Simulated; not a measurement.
Reactions of C3H8AlB, SMILES `B[C]1([AlH2])CC1`.

Gas-phase electronic energies from the program, PBE0-D4/def2-TZVP geometries. CCSD(T)/CBS adds triple-zeta CCSD(T) − MP2 to the extrapolated MP2 energy (def2 sets, frozen cores). This one scheme is used for every species, atoms too. Double bonds are as drawn, so ΔE can hold a change between cis and trans. DFT in def2-TZVPP. B3LYP here is the variant with VWN-RPA as its local correlation; programs differ in this. Open shells (•) are unrestricted, without spin–orbit coupling. Spin–orbit coupling would lower the free atoms: a little for Al, B, C. For Br outer-core shells are correlated without core-valence functions, so the limit isn't a true one: a few kJ/mol of doubt a bond, and 10 to 20 or more in all where bonds break to atoms. Scalar relativity is left out up to krypton. Each species was taken in one conformer, which may not be the lowest. Close contacts that the SMILES don't draw, and that count in the energies: H···Al 1.95 Å in `CC[B]1[CH2][AlH]1`.

```json
{"reaction": "`B[C]1([AlH2])CC1` + H₂O → `BC1(O)CC1` + `[AlH3]`", "r2SCAN-D4 (kcal/mol)": "17.7", "B3LYP-D4 (kcal/mol)": "19.6", "B2PLYP (kcal/mol)": "19.9", "MP2/CBS(def2) (kcal/mol)": "23.9", "CCSD(T)/CBS(def2) (kcal/mol)": "22.0"}
{"reaction": "`B[C]1([AlH2])CC1` + H₂O → `O[C]1([AlH2])CC1` + BH₃", "r2SCAN-D4 (kcal/mol)": "30.3", "B3LYP-D4 (kcal/mol)": "28.7", "B2PLYP (kcal/mol)": "29.4", "MP2/CBS(def2) (kcal/mol)": "34.2", "CCSD(T)/CBS(def2) (kcal/mol)": "31.7"}
{"reaction": "`B[C]1([AlH2])CC1` → `CC[B]1[CH2][AlH]1`", "r2SCAN-D4 (kcal/mol)": "-9.5", "B3LYP-D4 (kcal/mol)": "-6.5", "B2PLYP (kcal/mol)": "-6.5", "MP2/CBS(def2) (kcal/mol)": "-5.3", "CCSD(T)/CBS(def2) (kcal/mol)": "-6.9"}
{"reaction": "`B[C]1([AlH2])CC1` + `O[SiH](O)Br` → `O[SiH](Br)[O][AlH2]` + `BC1CC1`", "r2SCAN-D4 (kcal/mol)": "-39.6", "B3LYP-D4 (kcal/mol)": "-40.9", "B2PLYP (kcal/mol)": "-41.3", "MP2/CBS(def2) (kcal/mol)": "-39.1", "CCSD(T)/CBS(def2) (kcal/mol)": "-39.4"}
{"reaction": "`B[C]1([AlH2])CC1` → Al• + B• + 3 C• + 8 H•", "r2SCAN-D4 (kcal/mol)": "1138.1", "B3LYP-D4 (kcal/mol)": "1132.1", "B2PLYP (kcal/mol)": "1120.7", "MP2/CBS(def2) (kcal/mol)": "1144.3", "CCSD(T)/CBS(def2) (kcal/mol)": "1128.7"}
{"reaction": "`B[C]1([AlH2])CC1` + `O[SiH](O)O` → `O[SiH](O)[O][AlH2]` + `BC1CC1`", "r2SCAN-D4 (kcal/mol)": "-39.0", "B3LYP-D4 (kcal/mol)": "-40.0", "B2PLYP (kcal/mol)": "-40.4", "MP2/CBS(def2) (kcal/mol)": "-38.1", "CCSD(T)/CBS(def2) (kcal/mol)": "-38.4"}
{"reaction": "`B[C]1([AlH2])CC1` → `[BH2][Al]1[CH2][CH]1C`", "r2SCAN-D4 (kcal/mol)": "17.6", "B3LYP-D4 (kcal/mol)": "20.2", "B2PLYP (kcal/mol)": "21.3", "MP2/CBS(def2) (kcal/mol)": "26.1", "CCSD(T)/CBS(def2) (kcal/mol)": "22.3"}
{"reaction": "`B[C]1([AlH2])CC1` + `C[SiH2]N[SiH2]O` → `O[SiH2]N[SiH2][AlH2]` + `BC1(C)CC1`", "r2SCAN-D4 (kcal/mol)": "12.5", "B3LYP-D4 (kcal/mol)": "12.0", "B2PLYP (kcal/mol)": "13.0", "MP2/CBS(def2) (kcal/mol)": "15.5", "CCSD(T)/CBS(def2) (kcal/mol)": "12.9"}
{"reaction": "`B[C]1([AlH2])CC1` + `CC(C)C` → `CC(C)[CH2][AlH2]` + `BC1CC1`", "r2SCAN-D4 (kcal/mol)": "3.3", "B3LYP-D4 (kcal/mol)": "3.2", "B2PLYP (kcal/mol)": "3.7", "MP2/CBS(def2) (kcal/mol)": "4.7", "CCSD(T)/CBS(def2) (kcal/mol)": "4.0"}
{"reaction": "`B[C]1([AlH2])CC1` + `B/C=C/O` → `B/C=C/B` + `O[C]1([AlH2])CC1`", "r2SCAN-D4 (kcal/mol)": "23.3", "B3LYP-D4 (kcal/mol)": "20.4", "B2PLYP (kcal/mol)": "20.6", "MP2/CBS(def2) (kcal/mol)": "21.9", "CCSD(T)/CBS(def2) (kcal/mol)": "19.7"}
```

Largest T1 diagnostic: 0.020, for `[BH2][Al]1[CH2][CH]1C`.

Wall times of runs on species here (3 to 16 atoms): PBE0-D4/def2-TZVPP single point (20 runs), 0.2 to 12 s each on 2 to 4 threads, plus one NVIDIA H100 GPU for one of the runs; B3LYP-D4/def2-TZVPP single point (20 runs), 0.25 to 15 s each on 2 to 4 threads, plus one NVIDIA H100 GPU for one of the runs; r2SCAN-D4/def2-TZVPP single point (20 runs), 0.45 to 12 s each on 2 to 4 threads, plus one NVIDIA H100 GPU for one of the runs; PBE0-D4/def2-TZVP relaxation (20 runs), 0.8 s to 2.6 min each on 2 to 4 threads, plus one NVIDIA H100 GPU for one of the runs; CCSD(T)/def2-TZVPP single point (20 runs), 0.3 s to 27 min each on 2 to 4 threads, plus one NVIDIA H100 GPU for 2 of the runs; PBE0-D4/def2-TZVP vibrational analysis (9 runs), 0.8 s to 8.3 min each on 2 to 4 threads. They ran on various AMD EPYC, Arm Neoverse and Intel Xeon processors (where recorded). Some hosts and some GPUs were shared, so the times are rough. The program was a development build.
